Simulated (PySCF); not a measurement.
H$_{4}$F$_{4}$Ga$_{2}$N$_{2}$, singlet, at a GFN2-xTB geometry (such geometries of metal compounds can be far from the true shape). Base run: CAMB3LYP/STO-3G run with PySCF.

PySCF was given this input:
```python
from pyscf import gto, scf, dft

mol = gto.M(
    atom='''
Ga    1.37827249   -0.04472846   -0.00935984
Ga   -1.37827249    0.04472846    0.00935984
N     0.04647022    1.43608524   -0.01979236
H     0.06017003    2.03189541   -0.84967820
H     0.07205032    2.05415564    0.79336359
F     2.25330853   -0.05244563    1.48518667
F     2.23161052   -0.09310143   -1.51564374
N    -0.04647022   -1.43608524    0.01979236
H    -0.07205032   -2.05415564   -0.79336359
H    -0.06017003   -2.03189541    0.84967820
F    -2.23161052    0.09310143    1.51564374
F    -2.25330853    0.05244563   -1.48518667
''',
    basis='sto-3g',
    verbose=4,
)

mf = dft.RKS(mol)
mf.xc = 'camb3lyp'
mf.kernel()
```

The base run was repeated with changes; each row names its change, and settings that it needs were set with it.

| change | ΔE vs base (mEh) | grid points | electrons on the grid |
|---|---|---|---|
| base | 0.000 | 165896 | 116.00005 |
| grids.level = 2 | 0.080 | 116472 | 115.99991 |
| grids.radi_method = mura_knowles | -0.002 | 157688 | 116.00005 |
| grids.level = 7 | 0.052 | 903400 | 116.00000 |
| grids.atom_grid = (50, 194) | 0.608 | 78360 | 116.00035 |
| grids.atom_grid = (30, 110) | -17.684 | 29472 | 116.00956 |
| grids.level = 5 | 0.052 | 444456 | 116.00000 |
| grids.atom_grid = (99, 590) | 0.070 | 379608 | 115.99999 |
| grids.prune = off | 0.000 | 274424 | 116.00005 |
| small_rho_cutoff = 0 | 0.000 | 165896 | 116.00005 |
| grids.level = 0 | -78.691 | 13800 | 116.04379 |
